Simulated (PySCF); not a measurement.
**19F chemical shifts**

How the numbers were obtained: coordinates at the GFN2-xTB level, GIAO PBE0/pcSseg-1 shieldings, in PySCF 2.14 (fast rotation and ring inversion assumed for equivalent nuclei, non-relativistic, one computed conformer, isolated molecule).

Shieldings were converted by a linear fit to measured shifts: 19F (scatter 6.0 ppm rms, 7.0 ppm with the 5 outliers that the fit left out vs CFCl3, solution or neat liquid, with a term for F on sp3 carbon). Occasional misses reach two or three times the rms, and more in compound classes unlike the fitted ones.

Task: Give the 19F shifts of `F/C=C(/F)[C@@H]([SiH3])C1CC1`, `CC[C@@](F)(C(F)F)[C@H](C)C#N`, `Fc1cccc(O[SiH3])c1`, `C#CC[C@@](F)(CF)[SiH2]C`, `C/C=C1\C[SiH2][C@H]1C(F)F`, `C=NC(C)(C)CC(F)=C(F)F`.

Result: 
```csv
compound,environment,δ (ppm)
[F:1]/[CH:2]=[C:3](/[F:4])[C@@H:5]([SiH3:6])[CH:7]1[CH2:8][CH2:9]1,F4: vinylic fluorine,-163.7
[F:1]/[CH:2]=[C:3](/[F:4])[C@@H:5]([SiH3:6])[CH:7]1[CH2:8][CH2:9]1,F1: vinylic fluorine,-179.2
[CH3:1][CH2:2][C@@:3]([F:4])([CH:5]([F:6])[F:7])[C@H:8]([CH3:9])[C:10]#[N:11],F7: fluorine of a CF2 group,-121.1
[CH3:1][CH2:2][C@@:3]([F:4])([CH:5]([F:6])[F:7])[C@H:8]([CH3:9])[C:10]#[N:11],F6: fluorine of a CF2 group,-127.6
[CH3:1][CH2:2][C@@:3]([F:4])([CH:5]([F:6])[F:7])[C@H:8]([CH3:9])[C:10]#[N:11],F4: fluorine on an sp3 carbon,-163.8
Fc1cccc(O[SiH3])c1,aryl fluorine,-111.8
[CH:1]#[C:2][CH2:3][C@@:4]([F:5])([CH2:6][F:7])[SiH2:8][CH3:9],F5: fluorine on an sp3 carbon,-174.6
[CH:1]#[C:2][CH2:3][C@@:4]([F:5])([CH2:6][F:7])[SiH2:8][CH3:9],F7: fluorine on an sp3 carbon,-215.0
[CH3:1]/[CH:2]=[C:3]1\[CH2:4][SiH2:5][C@H:6]1[CH:7]([F:8])[F:9],F9: fluorine of a CF2 group,-106.7
[CH3:1]/[CH:2]=[C:3]1\[CH2:4][SiH2:5][C@H:6]1[CH:7]([F:8])[F:9],F8: fluorine of a CF2 group,-117.3
[CH2:1]=[N:2][C:3]([CH3:4])([CH3:5])[CH2:6][C:7]([F:8])=[C:9]([F:10])[F:11],F10: vinylic fluorine,-103.7
[CH2:1]=[N:2][C:3]([CH3:4])([CH3:5])[CH2:6][C:7]([F:8])=[C:9]([F:10])[F:11],F11: vinylic fluorine,-113.9
[CH2:1]=[N:2][C:3]([CH3:4])([CH3:5])[CH2:6][C:7]([F:8])=[C:9]([F:10])[F:11],F8: vinylic fluorine,-173.1
```

Time and hardware: 6 timed runs behind this (PBE0/pcSseg-1 NMR shielding; inputs of 16 to 21 atoms) took 32 to 74 s of wall time each (median 47 s), on one thread of various Arm Neoverse and Intel Xeon processors (where recorded). Some hosts were shared with other jobs.
